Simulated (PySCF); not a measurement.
Members of one series of related molecules.

All values: CAM-B3LYP/def2-SVPD (PySCF) at GFN2-xTB geometries, gas phase, one conformer each. Core orbitals are frozen in the response; Δα² is half the sum of the squared differences of the principal polarisabilities.

Question: Rank by HOMO–LUMO gap, lowest first.
A. `S1[C@H](C(=O)C)CO[SiH2]1`
B. `[SiH3]S[C@H]1CO[SiH2]S1`
C. `[SiH3]O[C@H]1CO[SiH2]S1`

Answer: A (8.41 eV), B (8.72 eV), C (8.95 eV).

Question: Rank by mean static polarisability, lowest first.
A. `CC#C[C@@H]1CO[SiH2]S1`
B. `S1[C@@H](O[SiH3])CO[SiH2]1`
C. `CC(=O)[C@@H]1CO[SiH2]S1`
D. `[SiH2]1OCCS1`
E. `[SiH3]S[C@H]1CO[SiH2]S1`

Answer: D (10.25 Å³), C (13.76 Å³), B (14.54 Å³), A (15.27 Å³), E (17.29 Å³).

Question: Rank by polarisability anisotropy Δα, highest first.
A. `[SiH3:1][O:2][C@H:3]1[CH2:4][O:5][SiH2:6][S:7]1` with Si1–O2–C3–C4 180°, O2–C3–C4–O5 164°, C3–C4–O5–Si6 -36°, C4–O5–Si6–S7 14°, O5–Si6–S7–C3 9°
B. `[CH3:1][C:2](=[O:3])[C@@H:4]1[CH2:5][O:6][SiH2:7][S:8]1` with C1–C2–C4–C5 -156°, C2–C4–C5–O6 -77°, C4–C5–O6–Si7 -12°, C5–O6–Si7–S8 -12°, O6–Si7–S8–C4 25°
C. `[CH2:1]1[CH2:2][S:3][SiH2:4][O:5]1` with O5–C1–C2–S3 -43°, C1–C2–S3–Si4 31°, C2–S3–Si4–O5 -12°, S3–Si4–O5–C1 -10°
D. `[CH3:1][C:2]#[C:3][C@@H:4]1[CH2:5][O:6][SiH2:7][S:8]1` with C3–C4–C5–O6 -75°, C4–C5–O6–Si7 -32°, C5–O6–Si7–S8 5°, O6–Si7–S8–C4 17°
E. `[SiH3:1][S:2][C@H:3]1[CH2:4][O:5][SiH2:6][S:7]1` with Si1–S2–C3–C4 178°, S2–C3–C4–O5 166°, C3–C4–O5–Si6 -37°, C4–O5–Si6–S7 14°, O5–Si6–S7–C3 9°

Answer: E (7.11 Å³), D (5.20 Å³), A (4.80 Å³), B (2.64 Å³), C (2.17 Å³).

All values together:

| SMILES | change | formula | μ (D) | HOMO (eV) | LUMO (eV) | α (Å³) | Δα (Å³) | electrons | α per electron (Å³) |
| --- | --- | --- | --- | --- | --- | --- | --- | --- | --- |
| C1CS[SiH2]O1 | parent | C2H6OSSi | 1.17 | -8.22 | 0.72 | 10.25 | 2.17 | 56 | 0.183 |
| [SiH3]O[C@H]1CO[SiH2]S1 | H on C replaced by OSiH3 | C2H8O2SSi2 | 0.57 | -8.38 | 0.57 | 14.54 | 4.80 | 80 | 0.182 |
| [SiH3]S[C@H]1CO[SiH2]S1 | H on C replaced by SSiH3 | C2H8OS2Si2 | 0.92 | -8.32 | 0.41 | 17.29 | 7.11 | 88 | 0.196 |
| CC#C[C@@H]1CO[SiH2]S1 | H on C replaced by propynyl | C5H8OSSi | 1.35 | -8.10 | 0.64 | 15.27 | 5.20 | 76 | 0.201 |
| CC(=O)[C@@H]1CO[SiH2]S1 | H on C replaced by COCH3 | C4H8O2SSi | 2.38 | -8.28 | 0.14 | 13.76 | 2.64 | 78 | 0.176 |

Conformers: `[CH2:1]1[CH2:2][S:3][SiH2:4][O:5]1` with O5–C1–C2–S3 -43°, C1–C2–S3–Si4 31°, C2–S3–Si4–O5 -12°, S3–Si4–O5–C1 -10°; `[SiH3:1][O:2][C@H:3]1[CH2:4][O:5][SiH2:6][S:7]1` with Si1–O2–C3–C4 180°, O2–C3–C4–O5 164°, C3–C4–O5–Si6 -36°, C4–O5–Si6–S7 14°, O5–Si6–S7–C3 9°; `[SiH3:1][S:2][C@H:3]1[CH2:4][O:5][SiH2:6][S:7]1` with Si1–S2–C3–C4 178°, S2–C3–C4–O5 166°, C3–C4–O5–Si6 -37°, C4–O5–Si6–S7 14°, O5–Si6–S7–C3 9°; `[CH3:1][C:2]#[C:3][C@@H:4]1[CH2:5][O:6][SiH2:7][S:8]1` with C3–C4–C5–O6 -75°, C4–C5–O6–Si7 -32°, C5–O6–Si7–S8 5°, O6–Si7–S8–C4 17°; `[CH3:1][C:2](=[O:3])[C@@H:4]1[CH2:5][O:6][SiH2:7][S:8]1` with C1–C2–C4–C5 -156°, C2–C4–C5–O6 -77°, C4–C5–O6–Si7 -12°, C5–O6–Si7–S8 -12°, O6–Si7–S8–C4 25°.

Question: Give the shifts from the parent, `C1CS[SiH2]O1`.

Answer: 
```json
{"SMILES": "[SiH3]O[C@H]1CO[SiH2]S1", "change in μ (D)": "-0.60", "change in HOMO (eV)": "-0.16", "change in LUMO (eV)": "-0.15", "change in mean α (Å³)": "+4.29"}
{"SMILES": "[SiH3]S[C@H]1CO[SiH2]S1", "change in μ (D)": "-0.25", "change in HOMO (eV)": "-0.10", "change in LUMO (eV)": "-0.31", "change in mean α (Å³)": "+7.04"}
{"SMILES": "CC#C[C@@H]1CO[SiH2]S1", "change in μ (D)": "+0.18", "change in HOMO (eV)": "+0.12", "change in LUMO (eV)": "-0.08", "change in mean α (Å³)": "+5.02"}
{"SMILES": "CC(=O)[C@@H]1CO[SiH2]S1", "change in μ (D)": "+1.21", "change in HOMO (eV)": "-0.06", "change in LUMO (eV)": "-0.58", "change in mean α (Å³)": "+3.51"}
```

Run times: 5 timed runs behind this (TDDFT CAM-B3LYP/def2-SVPD; inputs of 11 to 16 atoms) took 22 to 89 s of wall time each (median 69 s), on one thread of Arm Neoverse V1. The hosts were shared with other jobs.
